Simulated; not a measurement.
Reactions of CH8O2SSi2 (`CO[SiH2]S[SiH2]O`).

Computed with an electronic-structure code on PBE0-D4/def2-TZVP structures; ΔE is electronic, products minus reactants. CBS: MP2 limit from def2 TZ/QZ plus the TZ coupled-cluster correction, frozen cores. This one scheme is used for every species. Elements past krypton have def2 core potentials. For Ge, In outer-core shells are correlated without core-valence functions, which leaves a few kJ/mol of doubt a bond. Scalar relativity is left out up to krypton. One conformer a species, not always the lowest. Close contacts that the SMILES don't draw, and that count in the energies: In···O 2.47 Å in `CO[SiH2][CH](F)[InH2]`.

Q: Order these by ΔE at CCSD(T)/CBS, lowest first. (Estimate.)
A. `CO[SiH2]S[SiH2]O` + `[CH3][AlH2]` → `CO[SiH2][AlH][CH3]` + `O[SiH2]S`
B. `CO[SiH2]S[SiH2]O` + `[SiH3][SiH2]Cl` → `CO[SiH2][SiH3]` + `O[SiH2]S[SiH2]Cl`
C. `CO[SiH2]S[SiH2]O` + `C[B](Cl)[GeH3]` → `CB(Cl)[SiH2]O` + `CO[SiH2][S][GeH3]`
D. `CO[SiH2]S[SiH2]O` + `OC=S` → `O[SiH2]OC=S` + `CO[SiH2]S`
E. `CO[SiH2]S[SiH2]O` + `F[SiH2][GeH3]` → `CO[SiH2][GeH3]` + `O[SiH2]S[SiH2]F`
F. `CO[SiH2]S[SiH2]O` + `C=CF` → `O[SiH2]S[SiH3]` + `CO/C=C/F`
G. `CO[SiH2]S[SiH2]O` + `PS` → `CO[SiH2]P` + `O[SiH2]SS`
H. `CO[SiH2]S[SiH2]O` + `C[CH](F)[InH2]` → `CO[SiH2][CH](F)[InH2]` + `CS[SiH2]O`

A: D (-13.8 kJ/mol), E (+10.3 kJ/mol), B (+18.5 kJ/mol), C (+54.6 kJ/mol), H (+72.7 kJ/mol), A (+91.8 kJ/mol), G (+108.9 kJ/mol), F (+180.7 kJ/mol).

Largest T1 diagnostic: 0.018, for `OC=S`.

Wall-clock times of runs on species here: PBE0-D4/def2-TZVP vibrational analysis (17 runs), 20 s to 3.6 min each. They ran on 2 to 4 threads of various AMD EPYC, Arm Neoverse and Intel Xeon processors (where recorded), plus one NVIDIA H100 GPU for 2 of the runs. Some shared hosts and GPUs; development build.
